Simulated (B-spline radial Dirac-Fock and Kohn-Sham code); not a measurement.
**X-ray scattering factor of Lr⁷⁶⁺**

System: the Lr⁷⁶⁺ ion in the configuration [Ar] 3d9.

The run's input, task.json:

```json
{"items": [{
  "Z": 103,
  "q": 76,
  "cfg": [[1, 0, 2], [2, 0, 2], [2, 1, 6], [3, 0, 2], [3, 1, 6], [3, 2, 9]],
  "A": 266,
  "rrms": 5.9465,
  "do": ["scatter"],
  "s": [0.0, 0.07, 0.08, 0.1, 0.13, 0.16, 0.2, 0.24, 0.3, 0.38, 0.47, 0.58, 0.72, 0.89, 1.11, 1.38, 1.72, 2.13, 2.65, 3.29, 4.09, 5.09, 6.32],
  "pz": [0, 0.1, 0.14, 0.21, 0.29, 0.42, 0.61, 0.87, 1.2, 1.8, 2.6, 3.7, 5.3, 7.6, 11.0, 16.0, 22.0, 32.0, 46.0, 66.0, 94.0],
  "hv_scatter": [1000, 5000, 8047.8, 10000, 17479.3, 20000, 30000, 50000]
}]}
```

Command: `python xray_run.py task.json out`

Method: configuration-average Dirac-Fock orbitals. Computed with a radial B-spline solver. f₀ is the Fourier transform of the spherical electron density, S the Waller-Hartree incoherent function, and s = sin θ/λ. The electron scattering factor follows from the Mott-Bethe formula f_e = 0.023934 Å⁻¹·(Z − f₀)/s².

```tsv
s (Å⁻¹)	f₀	S	f_e (Å)
0	27.000	0.000	–
0.07	26.989	0.010	371.275
0.08	26.986	0.012	284.270
0.1	26.978	0.019	181.952
0.13	26.962	0.033	107.686
0.16	26.943	0.050	71.107
0.2	26.911	0.077	45.528
0.24	26.872	0.111	31.633
0.3	26.800	0.174	20.264
0.38	26.680	0.277	12.650
0.47	26.513	0.422	8.287
0.58	26.263	0.637	5.460
0.72	25.875	0.968	3.561
0.89	25.307	1.450	2.348
1.11	24.430	2.184	1.526
1.38	23.169	3.220	1.003
1.72	21.373	4.661	0.660
2.13	19.042	6.478	0.443
2.65	16.088	8.722	0.296
3.29	12.829	11.201	0.199
4.09	9.701	13.777	0.133
5.09	7.265	16.302	0.088
6.32	5.748	18.637	0.058
```

f₀ starts at the number of electrons, 27, and has fallen to half at s ≈ 3.16 Å⁻¹. The sum of ⟨r²⟩ over the electrons is 0.3031 bohr². For an ion f_e diverges as s goes to zero, because of the net charge.
